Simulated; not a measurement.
Species: the lawrencium ion Lr7+. Configuration: [Rn] 5f10.

Calculated with a radial shooting solver on a logarithmic mesh with Libxc functionals: Dirac Kohn-Sham, PBE, spin-unpolarised, spherical densities, finite nucleus; open shells fill j = l - 1/2 first; Fermi nuclear charge, rms radius 5.95 fm (estimated from 0.836 A^(1/3) + 0.57 fm).

Energy parts (eV):
| part | energy |
|---|---|
| total | -1026257.63 |
| kinetic | 1350824.22 |
| electron-nucleus | -2726697.61 |
| Hartree | 365672.46 |
| exchange-correlation | -16056.70 |

Orbitals (lengths in bohr, moments of r in powers of bohr; <r^-3> diverges for s and p1/2; r(max) is where P^2 peaks):
| orbital | occ. | eigenvalue (eV) | <r^4> | <1/r> | r(max) | <r^-3> | small-component weight |
|---|---|---|---|---|---|---|---|
| 1s1/2 | 2 | -153359.7 | 1.047e-07 | 152.6 | 0.006496 | - | 1.67e-01 |
| 2s1/2 | 2 | -30048.19 | 0.00001332 | 39.72 | 0.04045 | - | 4.03e-02 |
| 2p1/2 | 2 | -29150.32 | 7.272e-06 | 39.87 | 0.02771 | - | 4.06e-02 |
| 2p3/2 | 4 | -22320.68 | 0.00001720 | 26.01 | 0.03820 | 53700 | 3.25e-02 |
| 3s1/2 | 2 | -7929.210 | 0.0004737 | 14.21 | 0.1151 | - | 1.40e-02 |
| 3p1/2 | 2 | -7504.664 | 0.0003909 | 14.16 | 0.1056 | - | 1.41e-02 |
| 3p3/2 | 4 | -5885.384 | 0.0007287 | 10.47 | 0.1261 | 14020 | 1.16e-02 |
| 3d3/2 | 4 | -5218.821 | 0.0004475 | 10.38 | 0.09608 | 2522 | 1.15e-02 |
| 3d5/2 | 6 | -4915.359 | 0.0005293 | 9.734 | 0.1013 | 1800 | 1.10e-02 |
| 4s1/2 | 2 | -2227.204 | 0.009114 | 6.092 | 0.2550 | - | 5.32e-03 |
| 4p1/2 | 2 | -2026.530 | 0.008981 | 5.993 | 0.2498 | - | 5.23e-03 |
| 4p3/2 | 4 | -1580.953 | 0.01550 | 4.733 | 0.2882 | 3937 | 4.30e-03 |
| 4d3/2 | 4 | -1265.449 | 0.01525 | 4.563 | 0.2745 | 681.6 | 4.08e-03 |
| 4d5/2 | 6 | -1187.798 | 0.01755 | 4.335 | 0.2849 | 471.1 | 3.87e-03 |
| 4f5/2 | 6 | -772.2841 | 0.01569 | 4.105 | 0.2363 | 124.0 | 3.53e-03 |
| 4f7/2 | 8 | -750.3226 | 0.01676 | 4.020 | 0.2408 | 114.1 | 3.44e-03 |
| 5s1/2 | 2 | -604.1930 | 0.1428 | 2.786 | 0.5153 | - | 1.90e-03 |
| 5p1/2 | 2 | -519.2658 | 0.1617 | 2.678 | 0.5239 | - | 1.79e-03 |
| 5p3/2 | 4 | -400.0141 | 0.2797 | 2.195 | 0.5987 | 1049 | 1.44e-03 |
| 5d3/2 | 4 | -275.3089 | 0.4034 | 1.986 | 0.6284 | 159.3 | 1.22e-03 |
| 5d5/2 | 6 | -257.5441 | 0.4688 | 1.895 | 0.6510 | 108.1 | 1.14e-03 |
| 5f5/2 | 6 | -115.8364 | 1.360 | 1.485 | 0.7367 | 18.69 | 7.41e-04 |
| 5f7/2 | 4 | -112.6497 | 1.479 | 1.451 | 0.7505 | 16.91 | 7.14e-04 |
| 6s1/2 | 2 | -167.6654 | 2.664 | 1.227 | 1.048 | - | 5.30e-04 |
| 6p1/2 | 2 | -139.2113 | 3.636 | 1.127 | 1.113 | - | 4.58e-04 |
| 6p3/2 | 4 | -115.0883 | 6.435 | 0.9393 | 1.288 | 208.0 | 3.49e-04 |

The highest occupied level is 5f7/2 at -112.65 eV. Summed over all electrons, <r^2> = 35.70 bohr^2, which gives a Langevin (diamagnetic) susceptibility term of -28.3 x 10^-6 cm^3/mol.

Run time: the calculation behind this took 0.15 s on one thread (processor not recorded).
